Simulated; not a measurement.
CH$_{6}$HfO$_{3}$Se, SMILES `C[Se][Hf]([OH])([OH])[OH]`. Charge 0, multiplicity 1. Hf takes the def2 core potential.

```xyz
12

C    -0.1450    0.0652   -2.3381
Se   -0.8415    1.4161   -1.0834
Hf   -0.0309    0.1812    1.0542
O    -0.9088   -1.5321    1.1250
O     1.8644   -0.1047    0.8981
O    -0.5184    1.3153    2.5215
H    -0.5690   -0.9140   -2.1221
H    -0.4515    0.3752   -3.3355
H     0.9415    0.0278   -2.2895
H    -1.6066   -2.1253    1.3845
H     2.6953   -0.5679    0.8905
H    -0.4295    1.8632    3.2947
```

(1) List the harmonic frequencies (cm⁻¹, unscaled) at PBE0-D4/def2-TZVP. (Estimate.)

(2) Is this a minimum?

(3) Give the ideal-gas thermochemistry at 298.15 K and 1 bar (rigid rotor, harmonic oscillator; point group C1, symmetry number 1).

(4) Rotational constants (cm⁻¹)?

Results:

(1) The calculation gave: 27, 65, 73, 113, 121, 141, 151, 157, 175, 223, 232, 242, 257, 284, 329, 599, 676, 682, 708, 909, 913, 1300, 1469, 1471, 3073, 3170, 3173, 4010, 4013, 4020.

(2) Yes, all 30 modes are real.

(3) Zero-point energy 196.0 kJ/mol; H(298) − E = 231.9 kJ/mol; entropy 485.6 J/(mol·K), of which translation 180.9, rotation 125.1, vibration 179.6; G(298) − E = 87.1 kJ/mol. Modes under 100 cm⁻¹ are hindered rotations or soft bends, so the harmonic entropy is rough.

(4) 0.07192, 0.02699, 0.02486.

Wall-clock times of runs on this molecule (12 atoms): PBE0-D4/def2-TZVP relaxation, 51 s; PBE0-D4/def2-TZVP vibrational analysis, 1.9 min. They ran on one NVIDIA H100 GPU, with 2 threads of AMD EPYC 7R13. The hosts and some GPUs were shared, so the times are rough. The program was a development build.
